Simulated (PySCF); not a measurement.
Geometries of 2 isomers of C7H4Br2O, from PBE0-D3(BJ)/def2-SVP geometry optimisation, gas phase in PySCF. One conformer each, no zero-point energy, no frequencies.

Task: Which isomer lies lower at this level?
A.
```xyz
14
angstrom
O      3.847    0.372   -0.221
C      3.150   -0.564   -0.404
Br     4.041   -2.310   -0.715
C      1.664   -0.587   -0.433
C      0.963   -1.790   -0.615
C     -0.423   -1.834   -0.636
C     -1.147   -0.655   -0.474
C     -0.483    0.552   -0.294
C      0.912    0.600   -0.271
Br     1.662    2.307   -0.025
H      1.540   -2.707   -0.740
H     -0.934   -2.788   -0.779
H     -2.240   -0.670   -0.488
H     -1.043    1.480   -0.168
```
B.
```xyz
14
angstrom
O      2.342   -2.031   -0.291
C      2.147   -0.892   -0.033
Br     3.678    0.329    0.117
C      0.815   -0.278    0.201
C      0.610    1.077    0.477
C     -0.682    1.551    0.679
C     -1.773    0.687    0.609
C     -1.559   -0.665    0.332
Br    -3.032   -1.835    0.237
C     -0.276   -1.156    0.126
H      1.465    1.751    0.533
H     -0.846    2.609    0.895
H     -2.787    1.057    0.768
H     -0.101   -2.211   -0.092
```

Result: B. That is `C(Br)(c1cccc(Br)c1)=O`, 5.1 kcal/mol below the other.

| SMILES | atoms numbered as above | E (Eh) | relative (kcal/mol) | relative (kJ/mol) | dipole (D) |
| --- | --- | --- | --- | --- | --- |
| O=C(Br)c1cccc(Br)c1 | [O:1]=[C:2]([Br:3])[c:4]1[cH:5][cH:6][cH:7][c:8]([Br:9])[cH:10]1 | -5490.85184 | 0.0 | 0.0 | 3.28 |
| O=C(Br)c1ccccc1Br | [O:1]=[C:2]([Br:3])[c:4]1[cH:5][cH:6][cH:7][cH:8][c:9]1[Br:10] | -5490.84378 | 5.1 | 21.2 | 4.23 |

Time and hardware: of two timed runs behind this (PBE0-D3(BJ)/def2-SVP geometry optimisation; inputs of 14 atoms), the shorter took 3.2 min of wall time and the longer 5.5 min, on one thread of AMD EPYC 7R43 or Arm Neoverse V1. The hosts were shared with other jobs, which can slow a run.
